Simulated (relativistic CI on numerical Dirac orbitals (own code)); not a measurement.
Energy levels of Ds²⁰⁺

Calculated at this level of theory: Dirac-Coulomb-Breit CI, KLI orbitals optimised for each configuration, model QED (radiative potential, 1s self-energy scaled to tabulated hydrogen-like ionisation energies), unscaled Slater integrals (own radial code, finite nucleus).

Configuration list (outside the closed core [Xe] 4f14 5d10 6p6): 5f⁴6s², 5f⁶, 5f⁵6s, 5f³6s²5g, 5f²6s²6d², 5f³6s²6d, 5f³6s²7s, 5f⁴6s7s, 5f²6s²6d7s. Levels of other configurations are missing.

The lowest level is 5f⁴6s² ⁵I4, with 49 % of that term; Hund's rules for 5f⁴6s² give ⁵I with J = 4, in agreement.

```tsv
No.	Configuration	Term	J	E (eV)	%	Next component (%)	jj configuration (%)
1	5f⁴6s²	⁵I	4	0.0000	49	35 ³H	5f5/2^4 (89)
2	5f⁴6s²	³F	2	2.7770	35	18 ³D	5f5/2^4 (97)
3	5f⁴6s²	⁵I	5	5.1109	75	21 ³H	5f5/2^3 5f7/2 (93)
4	5f⁴6s²	⁵I	4	6.8873	30	22 ³G	5f5/2^3 5f7/2 (87)
5	5f⁴6s²	⁵F	1	7.2554	64	31 ³D	5f5/2^3 5f7/2 (97)
6	5f⁴6s²	⁵I	6	7.3473	44	36 ³K	5f5/2^3 5f7/2 (82)
7	5f⁴6s²	³K	7	8.0388	36	33 ³L	5f5/2^3 5f7/2 (90)
8	5f⁴6s²	³G	3	8.0948	41	30 ⁵F	5f5/2^3 5f7/2 (97)
9	5f⁴6s²	³P	0	8.1000	55	35 ⁵D	5f5/2^4 (93)
10	5f⁴6s²	⁵G	2	8.2469	43	15 ³F	5f5/2^3 5f7/2 (97)
11	5f⁴6s²	³M	8	8.4822	29	24 ¹L	5f5/2^3 5f7/2 (95)
12	5f⁴6s²	⁵G	3	8.5608	42	26 ³F	5f5/2^3 5f7/2 (98)
13	5f⁴6s²	³P	2	9.0936	30	27 ⁵S	5f5/2^3 5f7/2 (91)
14	5f⁴6s²	³G	5	10.1662	26	21 ³I	5f5/2^3 5f7/2 (88)
15	5f⁴6s²	⁵F	4	11.5434	28	22 ³F	5f5/2^3 5f7/2 (76)
16	5f⁴6s²	⁵I	6	11.9930	48	39 ³K	5f5/2^2 5f7/2^2 (87)
17	5f⁴6s²	⁵D	1	12.6727	67	33 ³P	5f5/2^3 5f7/2 (95)
18	5f⁴6s²	⁵I	7	13.0845	53	38 ³L	5f5/2^2 5f7/2^2 (84)
19	5f⁴6s²	⁵G	4	13.2714	25	19 ³F	5f5/2^3 5f7/2 (71)
20	5f⁴6s²	³M	8	13.8000	39	35 ⁵I	5f5/2^2 5f7/2^2 (88)
21	5f⁴6s²	³H	6	14.0778	34	19 ³K	5f5/2^3 5f7/2 (81)
22	5f⁴6s²	³H	4	14.0935	30	24 ⁵G	5f5/2^2 5f7/2^2 (92)
23	5f⁴6s²	⁵G	5	14.1908	35	24 ³G	5f5/2^2 5f7/2^2 (49)
24	5f⁴6s²	⁵F	2	14.2042	24	20 ⁵D	5f5/2^2 5f7/2^2 (70)
25	5f⁴6s²	⁵G	3	14.4369	27	26 ³G	5f5/2^2 5f7/2^2 (74)
26	5f⁴6s²	⁵F	2	14.5448	29	27 ¹D	5f5/2^2 5f7/2^2 (82)
27	5f⁴6s²	³I	5	14.5633	27	23 ⁵F	5f5/2^2 5f7/2^2 (77)
28	5f⁴6s²	³G	3	14.7386	29	22 ³F	5f5/2^2 5f7/2^2 (67)
29	5f⁴6s²	³P	1	15.0721	62	23 ⁵F	5f5/2^2 5f7/2^2 (96)
30	5f⁴6s²	³M	9	15.6880	71	29 ³L	5f5/2^2 5f7/2^2 (100)
```

Energies count from the lowest computed level. Filled j subshells are mostly left out of the jj labels.

The mean weight of the leading LS term, summed over parents, in these 30 levels is 41 %, and that of the leading jj configuration (from the same eigenvectors) 86 %, so jj coupling describes them better and the LS labels are nominal.

At this charge energies of transitions that change n are usually good to better than 1 %, and those within a shell (Δn = 0) to a few per cent. Terms inside the open d or f shell come out 10 to 20 % too wide with unscaled integrals.

LS names give the leading component of a level, which can be under half, so a name can repeat, a term be missing and a line seem to break the LS rules.

Timing: the calculation behind this took 1.5 s of wall time on one thread (processor not recorded).
